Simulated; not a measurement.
A geometry relaxed with B3LYP-D3(BJ)/def2-TZVP, charge 0, multiplicity 3:

```xyz
6

O      2.0658    -0.3957     0.0475
Ge     0.8265     0.9156    -0.0141
Al    -1.4861     0.0353     0.0846
H      2.8867    -0.2112    -0.4219
H     -1.7202    -1.5198     0.1956
H     -2.5727     1.1757     0.1084
```

Write the SMILES and the bond lengths and angles.

`[OH][Ge][AlH2]`
Bond lengths (Å): O1–Ge2 1.805, O1–H4 0.964, Ge2–Al3 2.476, Al3–H5 1.577, Al3–H6 1.575. Bond angles (°): Ge2–O1–H4 115.4, O1–Ge2–Al3 112.4, Ge2–Al3–H5 119.5, Ge2–Al3–H6 112.8, H5–Al3–H6 127.6.
